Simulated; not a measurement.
Program: an electronic-structure code. Geometries: PBE0-D4/def2-TZVP. ΔE: electronic, gas phase. CCSD(T)/CBS is the MP2 limit (def2-TZVPP, def2-QZVPP) plus CCSD(T) − MP2 in def2-TZVPP, frozen cores. DFT in def2-TZVPP. Each species was taken in one conformer, which may not be the lowest. Close contacts that the SMILES don't draw, and that count in the energies: Cl···Al 2.57 Å in `O[Si](F)([AlH2])CCl`.

`O[Si](F)([AlH2])CCl` + `CC(C)(C)O` → `CC(C)(C)[O][AlH2]` + `O[SiH](F)CCl`  (cleavage of the Al–Si bond)

```
              species  BHLYP-D4 energy (Eh)
`O[Si](F)([AlH2])CCl`           -1208.46195
          `CC(C)(C)O`            -233.63806
  `CC(C)(C)[O][AlH2]`            -476.71974
       `O[SiH](F)CCl`            -965.43535
```

(1) Work out ΔE.

Largest T1 diagnostic among the species: 0.012.

Results:

(1) ΔE = (-476.71974) + (-965.43535) − (-1208.46195) − (-233.63806) = -0.05508 Eh = -1.50 eV. CCSD(T)/CBS gives -1.38 eV.

Leaving LDA and LC-ωPBE aside and taking each functional with its dispersion term where it has one, the values, not all of them listed here, spread over 0.37 eV, from BHLYP-D4 to PBE-D4. In def2-TZVPP, CCSD(T) changes the Hartree–Fock value by +0.24 eV (the triples alone add +0.04 eV) and MP2 changes it by +0.14 eV.

Wall-clock times of runs on species here: CCSD(T)/def2-TZVPP single point (4 runs), 25 s to 17 min each. They ran on 2 to 4 threads of Arm Neoverse V1 (where recorded), plus one NVIDIA H100 GPU for one of the runs. Some shared hosts and GPUs; development build.
